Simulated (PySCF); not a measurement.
Match the calculated data to a structure.

All candidates are C7H11FO2.

| technique | computed result |
| --- | --- |
| 13C NMR | chemical shifts (computed TMS as zero) by class: 91.3 (1 C), 81.8 (1 C), 58.6 (1 C), 48.9 (1 C), 47.6 (1 C), 36.3 (1 C), 35.6 (1 C) ppm [GIAO PBE0/pcSseg-1] |
| NMR, other nuclei | isotropic shieldings of nuclei other than C and H, by class: 298 (1 O), 299 (1 O), 375 (1 F) ppm [GIAO PBE0/pcSseg-1] |
| 1H NMR | chemical shifts (computed TMS as zero) by class: 4.54 (1 H), 3.73 (3 H), 3.46 (1 H), 3.08 (1 H), 2.81 (1 H), 2.20 (1 H), 2.07 (1 H), 1.95 (1 H), 1.90 (1 H) ppm [GIAO PBE0/pcSseg-1] |
| Dipole | 3.43 D [PBE0/pcSseg-1] |
| Rotational structure | rotational constants A, B, C: 2.214, 0.985, 0.744 GHz [GFN2-xTB] |

The electronic properties come from PySCF, for the isolated species, density fitting. Levels stand in brackets. Geometry: GFN2-xTB, one conformer, isolated molecule. NMR classes are plain means over equivalent atoms (diastereotopic ones count apart unless rotation or inversion swaps them), as if these changed places fast.

Question: Which candidate is it?
A. `CO[C@@H]1CCC[C@@H]1C(=O)F`
B. `CC[C@@]1(OC)C[C@H]1C(=O)F`
C. `CO[C@@H]1C[C@H](F)C[C@@H]2O[C@@H]21`
D. `CCOC1=CCC[C@@H](F)O1`
E. `C=CC[C@](C)(OC)C(=O)F`

Answer: C. It is `CO[C@@H]1C[C@H](F)C[C@@H]2O[C@@H]21`. Numbering: `[CH3:1][O:2][C@@H:3]1[CH2:4][C@H:5]([F:6])[CH2:7][C@@H:8]2[O:9][C@H:10]12`. Its formula, C7H11FO2, gives 2 degrees of unsaturation: 2 rings and 0 π bonds in the structure found. 7 carbons fall into 7 classes; from least to most shielded: sp3 C–F carbon [C5] (91.3 ppm), ring sp3 carbon bound to oxygen [C3] (81.8 ppm), methoxy carbon [C1] (58.6 ppm), ring sp3 carbon bound to oxygen [C10] (48.9 ppm), ring sp3 carbon bound to oxygen [C8] (47.6 ppm), ring CH2 carbon [C4] (36.3 ppm), ring CH2 carbon [C7] (35.6 ppm). Hydrogen classes from least to most shielded: 1 H on an sp3 C–F carbon, C5 (4.54 ppm), 3 H on a methoxy carbon, C1 (3.73 ppm, a mean of values up to 0.8 ppm apart in this geometry), 1 H on an sp3 carbon bound to oxygen, C3 (3.46 ppm), 1 H on an sp3 carbon bound to oxygen, C10 (3.08 ppm), 1 H on an sp3 carbon bound to oxygen, C8 (2.81 ppm), 1 H on a ring CH2 carbon, C7 (2.20 ppm), 1 H on a ring CH2 carbon, C7 (2.07 ppm), 1 H on a ring CH2 carbon, C4 (1.95 ppm), 1 H on a ring CH2 carbon, C4 (1.90 ppm). The other shieldings belong to: 298 ppm, epoxide oxygen [O9]; 299 ppm, ether oxygen [O2]; 375 ppm, alkyl fluorine [F6]. The optimised geometry has point group C1 and is an asymmetric top.

The others, at the same levels:
- `CCOC1=CCC[C@@H](F)O1` fails: its computed 13C shifts are 163.4 (1 C), 113.6 (1 C), 73.1 (1 C), 64.2 (1 C), 31.7 (1 C), 21.3 (1 C), 16.9 (1 C) ppm, 1H shifts are 5.92 (1 H), 4.13 (1 H), 4.11 (1 H), 4.06 (1 H), 2.38 (1 H), 2.11 (1 H), 1.96 (1 H), 1.75 (1 H), 1.28 (3 H) ppm and rotational constant A is 2.390 GHz (against 2.214 GHz).
- `CO[C@@H]1CCC[C@@H]1C(=O)F` fails: its computed 13C shifts are 172.2 (1 C), 88.4 (1 C), 59.4 (1 C), 52.2 (1 C), 33.9 (1 C), 29.8 (1 C), 27.6 (1 C) ppm, 1H shifts are 4.02 (1 H), 3.50 (3 H), 3.21 (1 H), 2.55 (1 H), 2.15 (1 H), 1.95 (1 H), 1.64 (1 H), 1.52 (1 H), 1.09 (1 H) ppm and rotational constant A is 1.632 GHz (against 2.214 GHz).
- `C=CC[C@](C)(OC)C(=O)F` fails: its computed 13C shifts are 171.9 (1 C), 142.6 (1 C), 125.3 (1 C), 83.0 (1 C), 54.0 (1 C), 51.3 (1 C), 22.5 (1 C) ppm, 1H shifts are 6.47 (1 H), 5.45 (1 H), 5.42 (1 H), 3.71 (3 H), 2.63 (1 H), 2.35 (1 H), 1.56 (3 H) ppm and rotational constant A is 1.646 GHz (against 2.214 GHz).
- `CC[C@@]1(OC)C[C@H]1C(=O)F` fails: its computed 13C shifts are 173.8 (1 C), 76.8 (1 C), 56.6 (1 C), 27.8 (1 C), 25.9 (1 C), 22.0 (1 C), 11.5 (1 C) ppm, 1H shifts are 3.43 (3 H), 2.16 (1 H), 2.03 (1 H), 1.78 (1 H), 1.51 (1 H), 1.11 (1 H), 1.07 (3 H) ppm and smallest rotational constant is 0.798 GHz (against 0.744 GHz).

Each candidate is one conformer, not necessarily the lowest. Dipoles, sizes and rotational constants follow the conformer. The torsions of the flexible species, by atom-mapped SMILES:
- `[CH2:1]=[CH:2][CH2:3][C@:4]([CH3:5])([O:6][CH3:7])[C:8](=[O:9])[F:10]`: C1–C2–C3–C4 120°, C2–C3–C4–C5 -173°, C3–C4–O6–C7 177°, C3–C4–C8–O9 114°
- `[CH3:1][CH2:2][C@@:3]1([O:4][CH3:5])[CH2:6][C@H:7]1[C:8](=[O:9])[F:10]`: C1–C2–C3–O4 58°, C2–C3–O4–C5 73°, C6–C7–C8–O9 21°

The conformers of `CO[C@@H]1C[C@H](F)C[C@@H]2O[C@@H]21`, `CCOC1=CCC[C@@H](F)O1` and `CO[C@@H]1CCC[C@@H]1C(=O)F` aren't listed.

Timing: 5 timed runs behind this (PBE0/pcSseg-1 NMR shielding; inputs of 21 atoms) needed 40 s to 4.8 min of wall time each (median 49 s), on one thread of Arm Neoverse V1 or Arm Neoverse V2 (where recorded). Some hosts were shared, so the times are rough.
